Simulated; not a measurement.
C8H14Pt, septet, at the geometry of the source list (the multiplicity is a formal guess) (core potentials on Pt); CAM-B3LYP/def2-SV(P).

The input:
Input:
```yaml
crystal:
  periodic: [false, false, false]
  atoms:
    - {symbol: Pt, position_ang: [0.16180000, 0.05100000, 0.01550000]}
    - {symbol: C, position_ang: [-1.39160000, -1.62860000, 0.38650000]}
    - {symbol: C, position_ang: [-1.37300000, -1.34080000, -1.00580000]}
    - {symbol: C, position_ang: [-1.84130000, -0.01870000, -1.17920000]}
    - {symbol: C, position_ang: [-2.10100000, 0.53040000, 0.09820000]}
    - {symbol: C, position_ang: [-1.84340000, -0.47870000, 1.06440000]}
    - {symbol: H, position_ang: [-1.23010000, -2.59980000, 0.82940000]}
    - {symbol: H, position_ang: [-1.21520000, -2.06330000, -1.79310000]}
    - {symbol: H, position_ang: [-2.05930000, 0.45690000, -2.12360000]}
    - {symbol: H, position_ang: [-2.59460000, 1.47210000, 0.28690000]}
    - {symbol: H, position_ang: [-2.07700000, -0.41960000, 2.11710000]}
    - {symbol: C, position_ang: [0.96750000, 1.21530000, 1.51580000]}
    - {symbol: H, position_ang: [0.85600000, 0.66300000, 2.45400000]}
    - {symbol: H, position_ang: [0.37610000, 2.13480000, 1.57180000]}
    - {symbol: H, position_ang: [2.01590000, 1.48720000, 1.39820000]}
    - {symbol: C, position_ang: [1.14640000, 1.26460000, -1.32800000]}
    - {symbol: H, position_ang: [0.61060000, 2.21940000, -1.36410000]}
    - {symbol: H, position_ang: [1.07810000, 0.77940000, -2.30750000]}
    - {symbol: H, position_ang: [2.19560000, 1.46660000, -1.11470000]}
    - {symbol: C, position_ang: [1.86210000, -1.11470000, 0.10710000]}
    - {symbol: H, position_ang: [1.87550000, -1.74680000, -0.78490000]}
    - {symbol: H, position_ang: [1.77310000, -1.75130000, 0.99200000]}
    - {symbol: H, position_ang: [2.80770000, -0.57850000, 0.16400000]}
basis:
  gaussian:
    orbitals: def2-SV_P_.json
hamiltonian:
  xc: cam_b3lyp
magnetization: {spin_polarized: true, initial_magnetization: 6}
```
The basis file holds def2-SV(P) in the JSON format of the Basis Set Exchange.

### Question
What does the program print? Leave out banner, timings and long lists.

### Answer

```
Functional definition: CAM-B3LYP
1954 factors; integrals over basis functions are off by at most 1.1e-3 eV
591 factors; integrals over basis functions are off by at most 3.8e-6 eV
mean field evaluation 1: about -11726.2833 eV, gradient 5.8e1 eV
mean field evaluation 2: about -11715.8806 eV, gradient 7.5e1 eV
mean field evaluation 4: about -11742.3033 eV, gradient 5.4e0 eV
mean field evaluation 8: about -11743.0667 eV, gradient 8.6e-1 eV
mean field evaluation 16: about -11743.0869 eV, gradient 4.6e-2 eV
mean field evaluation 32: about -11743.0870 eV, gradient 3.4e-1 eV
mean field evaluation 64: about -11743.0823 eV, gradient 5.7e-2 eV
mean field -11743.08803547 eV, -431.5505255524 hartree, gradient 8.6e-6 eV, S^2 12.016104; 6 other end points of the search recorded, 0 dependent functions left out
reference -11743.08819573 eV, -431.5505314420 hartree; 43, 37 occupied and 122, 128 virtual orbitals, 1954 factors
Total energy: -11743.08819573 eV, -431.5505314420 hartree
```
